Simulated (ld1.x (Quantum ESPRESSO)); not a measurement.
**Cutoff test, H (Z = 1), ultrasoft**

* Element: H (Z = 1)
* Generator: ld1.x (Quantum ESPRESSO) 7.5
* Type: ultrasoft
* Functional: LDA (PZ)
* Relativity: scalar-relativistic
* Frozen core: none
* Valence charge: 1
* Reference configuration: 1s1
* Partial waves: 1s (bound): rcut 0.90, rcutus 1.15 bohr; 1s channel at 1.3 Ry: rcut 0.90, rcutus 1.15 bohr; 2p channel at -0.1 Ry: rcut 0.95, rcutus 1.25 bohr
* Local potential: all-electron potential smoothed inside 1.05 bohr (lloc = -1)
* Core correction: none
* Augmentation charge: PSQ, radius 0.80 bohr

The pseudo-atom Hamiltonian at the reference potential is diagonalised in spherical Bessel functions j_l(qr) that vanish at 20 bohr, with q² up to the cutoff. All-electron valence levels (Ry): 1s -0.4673.

Problem. How do the lowest levels (Ry) of each channel move with the cutoff, and are there ghosts?

Solution.

```
cutoff (Ry)     s #1    p #1    d #1    d #2    f #1  Σ f·Δε (mRy)
          8  -0.4326  0.0306  0.0775  0.1862  0.1194          34.8
         10  -0.4444  0.0306  0.0775  0.1862  0.1194          22.9
         12  -0.4527  0.0305  0.0775  0.1862  0.1194          14.6
         15  -0.4583  0.0305  0.0775  0.1862  0.1194           9.0
         18  -0.4633  0.0305  0.0775  0.1862  0.1194           4.0
         21  -0.4651  0.0305  0.0775  0.1862  0.1194           2.2
         25  -0.4662  0.0305  0.0775  0.1862  0.1194           1.2
         30  -0.4670  0.0305  0.0775  0.1862  0.1194           0.4
         35  -0.4672  0.0305  0.0775  0.1862  0.1194           0.1
         40  -0.4673  0.0305  0.0775  0.1862  0.1194           0.0
        400  -0.4673  0.0305  0.0775  0.1862  0.1194           0.0
```

Result: no extra level below or beside the all-electron valence levels (s, p, d, f tested); 10 mRy is reached at 15 Ry and 1 mRy at 30 Ry.

Time and hardware: the calculation behind this took 0.35 s of wall time on one thread (processor not recorded).
